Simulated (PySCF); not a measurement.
Isomers of H8N2Si2. Gas-phase values, no solvent. One relaxed conformer stands for each flexible species; it need not be the lowest. Strings in code marks are SMILES.

All values below come from PySCF with B3LYP-D3(BJ)/def2-TZVP // PBE0-D4/def2-TZVP. B3LYP has the VWN-RPA correlation part, as in Gaussian. Excitations are Tamm–Dancoff values on a coarser integration grid. The basis has no diffuse functions, so Rydberg states are missing or too high.

```
species              S1–T1 gap (TDA) (eV)  HOMO–LUMO gap (eV)  S1 oscillator strength
-------------------  --------------------  ------------------  ----------------------
`N[SiH2]N[SiH3]`                     0.33                7.30                   0.019
`N[SiH2][SiH2]N`                     0.38                6.50                   0.011
`[SiH](N)(N)[SiH3]`                  0.39                6.77                   0.030
```
